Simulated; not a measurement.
Values are calculated unless marked as measured or tabulated.
Lv, configuration [Rn] 5f14 6d10 7s2 7p4 (a chosen configuration; the ground configuration is not known).

Level of theory: Dirac Kohn-Sham, PW91, spin-unpolarised, spherical densities, point nucleus; open shells are shared between the two j in proportion to 2j + 1 (a radial shooting solver on a logarithmic mesh with Libxc functionals).

Energy parts (hartree):
| part | energy |
|---|---|
| total | -52518.8134 |
| kinetic | 81606.3403 |
| electron-nucleus | -151727.1755 |
| Hartree | 18368.1478 |
| exchange-correlation | -766.1259 |

Orbitals (lengths in bohr, moments of r in powers of bohr; <r^-3> diverges for s and p1/2):
| orbital | occ. | eigenvalue (hartree) | <r^-3> |
|---|---|---|---|
| 1s1/2 | 2 | -7849.542 | - |
| 2s1/2 | 2 | -1625.990 | - |
| 2p1/2 | 2 | -1574.456 | - |
| 2p3/2 | 4 | -1080.060 | 85060 |
| 3s1/2 | 2 | -439.0597 | - |
| 3p1/2 | 2 | -416.7815 | - |
| 3p3/2 | 4 | -296.2909 | 23540 |
| 3d3/2 | 4 | -266.5555 | 4276 |
| 3d5/2 | 6 | -247.2261 | 2749 |
| 4s1/2 | 2 | -127.9142 | - |
| 4p1/2 | 2 | -117.4839 | - |
| 4p3/2 | 4 | -82.73128 | 7022 |
| 4d3/2 | 4 | -68.14622 | 1256 |
| 4d5/2 | 6 | -62.84219 | 776.3 |
| 4f5/2 | 6 | -43.75726 | 213.7 |
| 4f7/2 | 8 | -42.17855 | 192.0 |
| 5s1/2 | 2 | -34.63271 | - |
| 5p1/2 | 2 | -30.00906 | - |
| 5p3/2 | 4 | -19.79511 | 2059 |
| 5d3/2 | 4 | -13.54573 | 337.2 |
| 5d5/2 | 6 | -12.15855 | 203.9 |
| 6s1/2 | 2 | -7.04434 | - |
| 6p1/2 | 2 | -5.32065 | - |
| 5f5/2 | 6 | -4.69859 | 43.71 |
| 5f7/2 | 8 | -4.38570 | 38.63 |
| 6p3/2 | 4 | -2.98757 | 441.7 |
| 6d3/2 | 4 | -1.06494 | 51.46 |
| 6d5/2 | 6 | -0.86080 | 29.28 |
| 7s1/2 | 2 | -0.79147 | - |
| 7p1/2 | 1.33333 | -0.38880 | - |
| 7p3/2 | 2.66667 | -0.14985 | 35.94 |

The highest occupied level is 7p3/2 at -4.078 eV. Summed over all electrons, <r^2> = 98.10 bohr^2, which gives a Langevin (diamagnetic) susceptibility term of -77.7 x 10^-6 cm^3/mol.

Time and hardware: the calculation behind this took 0.24 s on one thread (processor not recorded).
